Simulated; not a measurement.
The numbers below are computed, except where a source is named.
Problem. These are the eigenvalues of the occupied orbitals of an atom or ion with whole-number occupations (eV). Code: a radial shooting solver on a logarithmic mesh with Libxc functionals. Model: Dirac Kohn-Sham, PBE, spin-unpolarised, spherical densities, finite nucleus; Fermi nuclear charge, rms radius of each element as measured or else 0.836 A^(1/3) + 0.57 fm.

1s1/2: -127843.1
2s1/2: -26411.44
2p1/2: -25622.71
2p3/2: -21126.41
3s1/2: -8723.530
3p1/2: -8366.381
3p3/2: -7297.259
3d3/2: -6739.949
3d5/2: -6525.646
4s1/2: -3965.149
4p1/2: -3803.996
4p3/2: -3458.044
4d3/2: -3210.309
4d5/2: -3141.029

Which element is it, and in what charge state? The configuration may be excited. Open shells, if any, fill j = l - 1/2 first.

Solution. Z = 95, americium, charge +53: Am53+ in [Kr] 4d6. The list shows which subshells hold electrons but not how many an open one holds; the 1s level, -4698.1 hartree, gives Z - s = 96.9 by -(Z - s)^2/2, which with screening and relativity narrows Z to a few neighbours, and the depths of the outer levels then fix element, charge and occupations together.

The run behind this took 0.08 s of wall time on one thread (processor not recorded).
